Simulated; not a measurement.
Neutral copernicium, configuration [Hg] 5f14 6p5 6d10 7s2 7p1 (a chosen configuration; the ground configuration is not known). All-electron calculation, Dirac Kohn-Sham, exchange-only PBE, spin-unpolarised, spherical densities, finite nucleus; open shells are shared between the two j in proportion to 2j + 1; Fermi nuclear charge, rms radius 6.07 fm (estimated from 0.836 A^(1/3) + 0.57 fm). Program: a radial shooting solver on a logarithmic mesh with Libxc functionals.

Normalised radial functions P(r) = r R(r) (large component), r in bohr:

r,6d3/2,7s1/2
0.001226,0.0001,0.0590
0.001715,0.0003,0.0660
0.0024,0.0006,0.0708
0.003359,0.0012,0.0711
0.0047,0.0025,0.0637
0.006577,0.0054,0.0449
0.009203,0.0112,0.0121
0.01288,0.0232,-0.0331
0.01802,0.0463,-0.0791
0.02522,0.0867,-0.1007
0.03529,0.1468,-0.0655
0.04938,0.2109,0.0338
0.0691,0.2270,0.1308
0.09592,0.1212,0.0995
0.1342,-0.1221,-0.0871
0.1878,-0.3096,-0.1845
0.2628,-0.1433,0.0420
0.3678,0.3021,0.2609
0.5147,0.4269,-0.0110
0.7202,-0.0854,-0.3779
1.008,-0.7214,-0.1432
1.41,-0.8998,0.4639
1.973,-0.6477,0.7614
2.762,-0.3133,0.6009
3.864,-0.1035,0.2920
5.407,-0.0218,0.0871
7.567,-0.0025,0.0141
10.59,-0.0001,0.0010
14.82,0.0000,0.0000

6d3/2: eigenvalue -13.634 eV, 3 radial nodes at r = 0.115, 0.295, 0.691 bohr, <r> = 1.60 bohr, 90 % of the charge inside 2.40 bohr. 7s1/2: eigenvalue -11.246 eV, 6 radial nodes at r = 0.0101, 0.0447, 0.117, 0.252, 0.511, 1.09 bohr, <r> = 2.37 bohr, 90 % of the charge inside 3.47 bohr.

Timing: the calculation behind this took 0.29 s of wall time on one thread (processor not recorded).
